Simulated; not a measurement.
`[BH]1O[BH][Zn]1` + `[I][Al]1[CH2][AlH]1` → `I[B]1O[BH][Zn]1` + `[CH2]1[AlH][AlH]1` at 600 K and 1 bar (redistribution).

Program: an electronic-structure code. Geometries: PBE0-D4/def2-TZVP. ΔE: electronic, gas phase. CCSD(T)/CBS adds triple-zeta CCSD(T) − MP2 to the extrapolated MP2 energy (def2 sets, frozen cores). Elements past krypton have def2 core potentials. For I outer-core shells are correlated without core-valence functions, which leaves a few kJ/mol of doubt a bond. Scalar relativity is left out up to krypton. Close contacts that the SMILES don't draw, and that count in the energies: Zn···O 2.42 Å in `[BH]1O[BH][Zn]1`; Zn···O 2.44 Å in `I[B]1O[BH][Zn]1`.

| species | CCSD(T)/CBS energy (Eh) | H − E (kJ/mol) | S (J/(mol·K)) |
| --- | --- | --- | --- |
| `[BH]1O[BH][Zn]1` | -1904.30767 | 114.5 | 348.9 |
| `[I][Al]1[CH2][AlH]1` | -821.33231 | 136.8 | 433.2 |
| `I[B]1O[BH][Zn]1` | -2201.19156 | 101.7 | 417.9 |
| `[CH2]1[AlH][AlH]1` | -524.41301 | 143.5 | 372.0 |

H − E and S are ideal-gas, rigid-rotor, harmonic terms from PBE0-D4/def2-TZVP, for one conformer and one mirror image of each species. 1 Eh = 2625.50 kJ/mol, R = 8.31446 J/(mol·K).

Task: By hand: ΔE, ΔH, ΔS and ΔG.

Result: ΔE = (-2201.19156) + (-524.41301) − (-1904.30767) − (-821.33231) = 0.03541 Eh = 93.0 kJ/mol. Δ(H − E) = 101.7 + 143.5 − 114.5 − 136.8 = -6.1, so ΔH = 86.9 kJ/mol. ΔS = 417.9 + 372.0 − 348.9 − 433.2 = 7.8 J/(mol·K). ΔG = 86.9 − 600 × (7.8)/1000 = 82.2 kJ/mol.

Task: By hand: the equilibrium constant, and the temperature at which ΔG would vanish if ΔH and ΔS stayed fixed.

Result: log₁₀ K = −ΔG/(RT ln 10) = -7.2. ΔG = 0 at ΔH/ΔS = 11141 K, far beyond where these terms or the molecules hold.

The number of gas molecules stays the same, so ΔS is small and ΔH decides. A doubt of 5 kJ/mol in ΔE shifts log₁₀ K by 0.4 here. Other conformers and mirror images would add mixing entropy, several J/(mol·K) or more a flexible species. These are equilibria of isolated gas molecules and say nothing of rates. Largest T1 diagnostic: 0.021 (customary marks: 0.02 for closed shells, 0.045 for open ones).

Wall-clock times of runs on species here (6 to 7 atoms): PBE0-D4/def2-TZVP relaxation (4 runs), 21 to 54 s each; PBE0-D4/def2-TZVP vibrational analysis (4 runs), 61 s to 2.8 min each. They ran on 2 to 4 threads of Arm Neoverse V1 or Intel Xeon at 2.6 GHz. The hosts were shared with other jobs. The program was a development build.
